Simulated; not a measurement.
Harmonic frequencies (cm⁻¹) at PBE0-D4/def2-TZVP from the program: 20, 79, 99, 238, 318, 352, 476, 517, 724, 727, 770, 881, 949, 954, 965, 996, 1392, 2238, 2256, 2262, 2735.

Each molecule was computed in one conformer, which needn't be the lowest.

Task: Which molecule is it?
A. `CC(=O)OB(F)F`
B. `COBS`
C. `[SiH3]OB(S)Cl`
D. `COBBr`

Result: C.

Wall-clock times of runs on species here: PBE0-D4/def2-TZVP vibrational analysis (4 runs), 51 s to 2.2 min each. They ran on 2 to 4 threads of Arm Neoverse V1 or Intel Xeon 6975P-C (where recorded). Some shared hosts; development build.
